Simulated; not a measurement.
`O[SiH2][SiH2][ZnH]` + `COCO` → `C[O][ZnH]` + `OC[SiH2][SiH2]O`  (formal exchange of groups at a Zn–Si bond)

Calculated with an electronic-structure code (gas phase, PBE0-D4/def2-TZVP geometries, no zero-point term in ΔE). CBS: MP2 limit from def2 TZ/QZ plus the TZ coupled-cluster correction, frozen cores. This one scheme is used for every species. Functionals use def2-TZVPP. Scalar relativity is left out up to krypton. One conformer a species, not always the lowest.

`O[SiH2][SiH2][ZnH]`:

Cartesian coordinates in Å:
```
O -1.343 1.389 1.170
Si -0.857 1.093 -0.387
Si 0.121 -1.022 -0.651
Zn 1.935 -1.442 0.825
H -0.662 1.482 1.837
H -2.090 1.232 -1.203
H 0.128 2.122 -0.838
H -0.937 -2.064 -0.488
H 0.588 -1.100 -2.070
H 3.118 -1.691 1.806
```

`COCO`:

```xyz
10

C     1.263   -0.239   -0.381
O     0.402   -0.239    0.735
C    -0.944   -0.188    0.392
O    -1.328    1.027   -0.183
H     2.283   -0.297   -0.001
H     1.072   -1.109   -1.024
H     1.150    0.670   -0.979
H    -1.489   -0.387    1.320
H    -1.189   -0.953   -0.357
H    -1.219    1.716    0.479
```

`C[O][ZnH]`:

```xyz
7

C     0.983    0.139   -0.339
O    -0.159   -0.658   -0.253
Zn   -1.712   -0.349    0.538
H     1.754   -0.398   -0.904
H     1.410    0.379    0.645
H     0.800    1.089   -0.860
H    -3.077   -0.201    1.174
```

`OC[SiH2][SiH2]O`:

```xyz
13

O    -1.492   -1.554   -1.794
C    -0.740   -1.253   -0.630
Si   -0.532    0.624   -0.494
Si    0.802    1.138    1.369
O     2.330    0.512    1.223
H    -1.599   -2.507   -1.853
H    -1.235   -1.615    0.282
H     0.257   -1.715   -0.656
H    -1.862    1.281   -0.362
H     0.127    1.141   -1.727
H     0.253    0.526    2.607
H     0.840    2.618    1.559
H     2.852    0.804    0.474
```

```json
{"species": "`O[SiH2][SiH2][ZnH]`", "B2PLYP energy (Eh)": "-2436.71572"}
{"species": "`COCO`", "B2PLYP energy (Eh)": "-230.17658"}
{"species": "`C[O][ZnH]`", "B2PLYP energy (Eh)": "-1894.80095"}
{"species": "`OC[SiH2][SiH2]O`", "B2PLYP energy (Eh)": "-772.09949"}
```

Work out ΔE.

ΔE = (-1894.80095) + (-772.09949) − (-2436.71572) − (-230.17658) = -0.00814 Eh = -21.4 kJ/mol. CCSD(T)/CBS gives -21.6 kJ/mol.

Largest T1 diagnostic among the species: 0.017.

Wall times of runs on species here (7 to 13 atoms): PBE0-D4/def2-TZVPP single point (4 runs), 2 to 7 s each on 2 to 4 threads; PBE0-D4/def2-TZVP relaxation (4 runs), 15 to 51 s each on 2 to 4 threads; CCSD(T)/def2-TZVPP single point (2 runs), 6.5 s to 4.3 min each on 2 to 4 threads, plus one NVIDIA H100 GPU for one of the runs; PBE0-D4/def2-TZVP vibrational analysis (3 runs), 59 s to 3.7 min each on 2 to 4 threads. They ran on various AMD EPYC and Arm Neoverse processors (where recorded). Some hosts and some GPUs were shared with other jobs. The program was a development build.
